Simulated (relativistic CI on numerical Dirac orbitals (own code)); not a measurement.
## One change at a time: Rn⁶⁵⁺

Base calculation: Dirac-Coulomb-Breit CI, KLI orbitals optimised for each configuration, QED by a radiative potential, unscaled Slater integrals.

Configurations in the expansion (outside the closed core [Ne]): 3s²3p⁶3d³, 3s²3p⁵3d⁴, 3s3p⁶3d⁴, 3s²3p⁶3d²4s, 3s²3p⁶3d²4p, 3s²3p⁶3d²4d, 3s²3p⁵3d³4s, 3s²3p⁶3d²4f, 3s²3p⁵3d³4p, 3s3p⁶3d³4s, 3s²3p⁶3d4s4p, 3p⁶3d⁵, 3p⁵3d⁶, 3p⁵3d⁵4s, 3s²3p⁶3d4s², 3s²3p⁶4s²4p, 3s²3p⁶4s²4d, 3p⁶3d⁴4s, 3p⁵3d⁴4s². Double excitations out of closed p, d and f shells are left out; levels of such configurations are missing from the list, as are those of other unlisted configurations, and high levels can miss mixing partners. These lack a partner that the ground configuration has and come out too high: 3s²3p⁵3d³4p.

Variants: (1) valence Slater integrals scaled by 0.9; (2) only the first 3 configurations; (3) only the first configuration. Shifts of the energy above 3s²3p⁶3d³ ²D3/2, in eV, for the lowest level and the first level of each name with at least 55 % of one term (blank where a level changes its place among those of its configuration and J or its character, or is not in the variant):

| Level | Base | Δ(1) | Δ(2) | Δ(3) |
| --- | --- | --- | --- | --- |
| 3s²3p⁶3d³ ²D3/2 | 0.000 | 0.000 | 0.000 | 0.000 |
| 3s²3p⁶3d³ ⁴F5/2 | 139.266 | +1.096 | -0.094 | -0.131 |
| 3s²3p⁶3d³ ⁴P1/2 | 153.658 | -0.359 | -0.092 | +0.108 |
| 3s²3p⁶3d³ ⁴F7/2 | 288.924 | +1.076 | -0.149 | -0.209 |
| 3s²3p⁶3d³ ²H11/2 | 305.693 | -0.844 | -0.195 | -0.397 |
| 3s²3p⁶3d³ ²P1/2 | 305.754 | -0.447 | -0.132 | +0.070 |
| 3s²3p⁶3d³ ²F7/2 | 318.063 | -1.903 | -0.159 | +0.087 |
| 3s²3p⁵3d⁴ ²I°13/2 | 655.717 | +1.138 | -0.529 |  |
| 3s²3p⁵3d⁴ ²H°11/2 | 659.302 |  | -0.441 |  |

At this charge energies of transitions that change n are usually good to better than 1 %, and those within a shell (Δn = 0) to a few per cent.

Ionisation energy from the two ground configurations alone: base 7447.78 eV. The NIST ASD value (theoretical) is 7450 eV.

LS names give the leading component of a level, which can be under half, so a name can repeat, a term be missing and a line seem to break the LS rules.

Cost: 4 timed runs behind this took 0.03 to 0.98 s of wall time each, on one thread of Intel Xeon 6975P-C (Granite Rapids). The hosts were shared, so the times are rough.
